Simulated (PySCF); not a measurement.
GeHCl₃, SMILES [Cl][GeH]([Cl])[Cl]. Heavy atoms are numbered as in [GeH:1]([Cl:2])([Cl:3])[Cl:4]. Hydrogens are named by the atom that carries them.

Coordinates come from a B3LYP-D3(BJ)/def2-SVP optimisation. The isomer is the one that the SMILES or the coordinates give; other isomers of the formula were not compared.

Computed with r2SCAN/def2-TZVP run with PySCF.

ESP charges are fitted to the potential on shells at 1.4 to 2.0 van der Waals radii. Atomic charges (e), one atom of each kind:

```tsv
atom	meta-Löwdin	Mulliken	Löwdin	ESP fit	IAO
Ge1 (GeH)	0.82	(withheld)	-0.35	0.01	0.88
Cl2	-0.26	(withheld)	0.13	-0.05	-0.27
H on Ge1	-0.03	(withheld)	-0.04	0.13	-0.06
```

Some entries are withheld; supply them. (Estimate from the structure and the level; the computed values follow.)


- Ge1 (GeH), Mulliken: 0.72
- Cl2, Mulliken: -0.27
- H on Ge1, Mulliken: 0.08
